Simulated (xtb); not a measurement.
xtb input (GFN2-xTB):

```bash
xtb mol.xyz --gfn 2 --sp --chrg -1 --uhf 1
```
mol.xyz:
```
2

In    -0.00000000    -0.00000000    -0.30797384
F      0.00000000     0.00000000     1.67674645
```

Output:

```
-----------------------------------------------------------
     |                   =====================                   |
     |                           x T B                           |
     |                   =====================                   |
     |                         S. Grimme                         |
     |          Mulliken Center for Theoretical Chemistry        |
     |                    University of Bonn                     |
      -----------------------------------------------------------

   xtb is free software: you can redistribute it and/or modify it under
   the terms of the GNU Lesser General Public License as published by
   the Free Software Foundation, either version 3 of the License, or
   (at your option) any later version.

   xtb is distributed in the hope that it will be useful,
   but WITHOUT ANY WARRANTY; without even the implied warranty of
   MERCHANTABILITY or FITNESS FOR A PARTICULAR PURPOSE.  See the
   GNU Lesser General Public License for more details.

   Cite this work as:
   * C. Bannwarth, E. Caldeweyher, S. Ehlert, A. Hansen, P. Pracht,
     J. Seibert, S. Spicher, S. Grimme, WIREs Comput. Mol. Sci., 2020, 11,
     e01493. DOI: 10.1002/wcms.1493

   for GFN2-xTB:
   * C. Bannwarth, S. Ehlert and S. Grimme., J. Chem. Theory Comput., 2019,
     15, 1652-1671. DOI: 10.1021/acs.jctc.8b01176
   for GFN1-xTB:
   * S. Grimme, C. Bannwarth, P. Shushkov, J. Chem. Theory Comput., 2017,
     13, 1989-2009. DOI: 10.1021/acs.jctc.7b00118
   for GFN0-xTB:
   * P. Pracht, E. Caldeweyher, S. Ehlert, S. Grimme, ChemRxiv, 2019, preprint.
     DOI: 10.26434/chemrxiv.8326202.v1
   for GFN-FF:
   * S. Spicher and S. Grimme, Angew. Chem. Int. Ed., 2020, 59, 15665-15673.
     DOI: 10.1002/anie.202004239

   for ALPB and GBSA implicit solvation:
   * S. Ehlert, M. Stahn, S. Spicher, S. Grimme, J. Chem. Theory Comput.,
     2021, 17, 4250-4261. DOI: 10.1021/acs.jctc.1c00471

   for ddCOSMO and CPCM-X implicit solvation:
   * M. Stahn, S. Ehlert, S. Grimme, J. Phys. Chem. A,
     2023, XX, XXXX-XXXX. DOI: 10.1021/acs.jpca.3c04382

   for DFT-D4:
   * E. Caldeweyher, C. Bannwarth and S. Grimme, J. Chem. Phys., 2017,
     147, 034112. DOI: 10.1063/1.4993215
   * E. Caldeweyher, S. Ehlert, A. Hansen, H. Neugebauer, S. Spicher,
     C. Bannwarth and S. Grimme, J. Chem. Phys., 2019, 150, 154122.
     DOI: 10.1063/1.5090222
   * E. Caldeweyher, J.-M. Mewes, S. Ehlert and S. Grimme, Phys. Chem. Chem. Phys.
     2020, 22, 8499-8512. DOI: 10.1039/D0CP00502A

   for sTDA-xTB:
   * S. Grimme and C. Bannwarth, J. Chem. Phys., 2016, 145, 054103.
     DOI: 10.1063/1.4959605

   in the mass-spec context:
   * V. Asgeirsson, C. Bauer and S. Grimme, Chem. Sci., 2017, 8, 4879.
     DOI: 10.1039/c7sc00601b
   * J. Koopman and S. Grimme, ACS Omega 2019, 4, 12, 15120-15133.
     DOI: 10.1021/acsomega.9b02011

   for metadynamics refer to:
   * S. Grimme, J. Chem. Theory Comput., 2019, 155, 2847-2862
     DOI: 10.1021/acs.jctc.9b00143

   for SPH calculations refer to:
   * S. Spicher and S. Grimme, J. Chem. Theory Comput., 2021, 17, 1701-1714
     DOI: 10.1021/acs.jctc.0c01306

   for ONIOM refer to:
   * C. Plett, A. Katbashev, S. Ehlert, S. Grimme, M. Bursch,
     Phys. Chem. Chem. Phys., 2023, 25, 17860-17868. DOI: 10.1039/D3CP02178E

   for DIPRO refer to:
   * J. Kohn, N. Gildemeister, S. Grimme, D. Fazzi, A. Hansen,
     J. Chem. Phys., 2023, just accepted.

   for PTB refer to:
   * S. Grimme, M. Mueller, A. Hansen, J. Chem. Phys., 2023, 158, 124111.
     DOI: 10.1063/5.0137838

   with help from (in alphabetical order)
   P. Atkinson, C. Bannwarth, F. Bohle, G. Brandenburg, E. Caldeweyher
   M. Checinski, S. Dohm, S. Ehlert, S. Ehrlich, I. Gerasimov, C. Hölzer
   A. Katbashev, J. Kohn, J. Koopman, C. Lavigne, S. Lehtola, F. März, M. Müller,
   F. Musil, H. Neugebauer, J. Pisarek, C. Plett, P. Pracht, F. Pultar,
   J. Seibert, P. Shushkov, S. Spicher, M. Stahn, M. Steiner, T. Strunk,
   J. Stückrath, T. Rose, and J. Unsleber

   ID    Z sym.   atoms
    1   49 In     1
    2    9 F      2

           -------------------------------------------------
          |                Calculation Setup                |
           -------------------------------------------------

           -------------------------------------------------
          |                 G F N 2 - x T B                 |
           -------------------------------------------------

        Reference                      10.1021/acs.jctc.8b01176
      * Hamiltonian:
        H0-scaling (s, p, d)           1.850000    2.230000    2.230000
        zeta-weighting                 0.500000
      * Dispersion:
        s8                             2.700000
        a1                             0.520000
        a2                             5.000000
        s9                             5.000000
      * Repulsion:
        kExp                           1.500000    1.000000
        rExp                           1.000000
      * Coulomb:
        alpha                          2.000000
        third order                    shell-resolved
        anisotropic                    true
        a3                             3.000000
        a5                             4.000000
        cn-shift                       1.200000
        cn-exp                         4.000000
        max-rad                        5.000000

          ...................................................
          :                      SETUP                      :
          :.................................................:
          :  # basis functions                  14          :
          :  # atomic orbitals                  13          :
          :  # shells                            5          :
          :  # electrons                        11          :
          :  max. iterations                   250          :
          :  Hamiltonian                  GFN2-xTB          :
          :  restarted?                      false          :
          :  GBSA solvation                  false          :
          :  PC potential                    false          :
          :  electronic temp.          300.0000000     K    :
          :  accuracy                    1.0000000          :
          :  -> integral cutoff          0.2500000E+02      :
          :  -> integral neglect         0.1000000E-07      :
          :  -> SCF convergence          0.1000000E-05 Eh   :
          :  -> wf. convergence          0.1000000E-03 e    :
          :  Broyden damping             0.4000000          :
          :  net charge                         -1          :
          :  unpaired electrons                  1          :
          ...................................................

 iter      E             dE          RMSdq      gap      omega  full diag
   1     -6.1056665 -0.610567E+01  0.141E+01    0.00       0.0  T
   2     -6.1119991 -0.633262E-02  0.392E+00    0.00       1.0  T
   3     -6.1125840 -0.584897E-03  0.151E+00    0.00       1.0  T
   4     -6.1126384 -0.543445E-04  0.774E-01    0.00       1.0  T
   5     -6.1126405 -0.207625E-05  0.183E-02    0.00       3.9  T
   6     -6.1126405 -0.671539E-07  0.269E-02    0.00       2.6  T
   7     -6.1126405 -0.507968E-08  0.795E-03    0.00       8.9  T
   8     -6.1126405 -0.148849E-08  0.200E-03    0.00      35.3  T
   9     -6.1126405 -0.154582E-09  0.798E-05    0.00     885.6  T
  10     -6.1126405 -0.106581E-12  0.501E-06    0.00   14100.2  T

   *** convergence criteria satisfied after 10 iterations ***

         #    Occupation            Energy/Eh            Energy/eV
      -------------------------------------------------------------
         1        2.0000           -0.4946933             -13.4613
         2        2.0000           -0.2200347              -5.9874
         3        2.0000           -0.1975562              -5.3758
         4        2.0000           -0.1975562              -5.3758
         5        2.0000           -0.1496574              -4.0724
         6        0.5000            0.0368166               1.0018 (HOMO)
         7        0.5000            0.0368166               1.0018 (LUMO)
         8                          0.1448914               3.9427
         9                          0.2095740               5.7028
        10                          0.2095740               5.7028
        11                          0.2576032               7.0097
       ...                                ...                  ...
        13                          0.6192932              16.8518
      -------------------------------------------------------------
                  HL-Gap            0.0000000 Eh            0.0000 eV
             Fermi-level           -0.0098019 Eh           -0.2667 eV

 SCC (total)                   0 d,  0 h,  0 min,  0.001 sec
 SCC setup                      ...        0 min,  0.000 sec (  4.415%)
 Dispersion                     ...        0 min,  0.000 sec (  1.206%)
 classical contributions        ...        0 min,  0.000 sec (  0.789%)
 integral evaluation            ...        0 min,  0.000 sec ( 17.636%)
 iterations                     ...        0 min,  0.001 sec ( 56.229%)
 molecular gradient             ...        0 min,  0.000 sec ( 13.519%)
 printout                       ...        0 min,  0.000 sec (  5.735%)

         :::::::::::::::::::::::::::::::::::::::::::::::::::::
         ::                     SUMMARY                     ::
         :::::::::::::::::::::::::::::::::::::::::::::::::::::
         :: total energy              -6.111351463030 Eh    ::
         :: gradient norm              0.049026595323 Eh/a0 ::
         :: HOMO-LUMO gap              0.000000000000 eV    ::
         ::.................................................::
         :: SCC energy                -6.112640523946 Eh    ::
         :: -> isotropic ES            0.151028873373 Eh    ::
         :: -> anisotropic ES         -0.000964088319 Eh    ::
         :: -> anisotropic XC          0.000288459707 Eh    ::
         :: -> dispersion             -0.000490677913 Eh    ::
         :: repulsion energy           0.001289060916 Eh    ::
         :: add. restraining           0.000000000000 Eh    ::
         :: total charge              -1.000000000000 e     ::
         :::::::::::::::::::::::::::::::::::::::::::::::::::::

           -------------------------------------------------
          |                Property Printout                |
           -------------------------------------------------

    * Orbital Energies and Occupations

         #    Occupation            Energy/Eh            Energy/eV
      -------------------------------------------------------------
         1        2.0000           -0.4946933             -13.4613
         2        2.0000           -0.2200347              -5.9874
         3        2.0000           -0.1975562              -5.3758
         4        2.0000           -0.1975562              -5.3758
         5        2.0000           -0.1496574              -4.0724
         6        0.5000            0.0368166               1.0018 (HOMO)
         7        0.5000            0.0368166               1.0018 (LUMO)
         8                          0.1448914               3.9427
         9                          0.2095740               5.7028
        10                          0.2095740               5.7028
        11                          0.2576032               7.0097
        12                          0.2576032               7.0097
        13                          0.6192932              16.8518
      -------------------------------------------------------------
                  HL-Gap            0.0000000 Eh            0.0000 eV
             Fermi-level           -0.0098019 Eh           -0.2667 eV

     #   Z          covCN         q      C6AA      α(0)
Note: The following floating-point exceptions are signalling: IEEE_DENORMAL
normal termination of xtb
     1  49 In       0.686    -0.524   616.266    65.155
     2   9 F        0.686    -0.476    14.536     4.501

 Mol. C6AA /au·bohr⁶  :        782.034817
 Mol. C8AA /au·bohr⁸  :      98986.875704
 Mol. α(0) /au        :         69.656392

Wiberg/Mayer (AO) data.
largest (>0.10) Wiberg bond orders for each atom

 ---------------------------------------------------------------------------
     #   Z sym  total        # sym  WBO       # sym  WBO       # sym  WBO
 ---------------------------------------------------------------------------
     1  49 In   0.924 --     2 F    0.924
     2   9 F    0.924 --     1 In   0.924
 ---------------------------------------------------------------------------

Topologies differ in total number of bonds
Writing topology from bond orders to xtbtopo.mol

molecular dipole:
                 x           y           z       tot (Debye)
 q only:        0.000       0.000      -1.203
   full:       -0.000       0.000      -0.993       2.525
molecular quadrupole (traceless):
                xx          xy          yy          xz          yz          zz
 q only:        2.478       0.000       2.478       0.000       0.000      -4.957
  q+dip:        2.878       0.000       2.878       0.000       0.000      -5.757
   full:        3.156       0.000       3.156      -0.000       0.000      -6.312

           -------------------------------------------------
          | TOTAL ENERGY               -6.111351463030 Eh   |
          | GRADIENT NORM               0.049026595323 Eh/α |
          | HOMO-LUMO GAP               0.000000000000 eV   |
           -------------------------------------------------

------------------------------------------------------------------------
------------------------------------------------------------------------
 total:
 SCF:
```
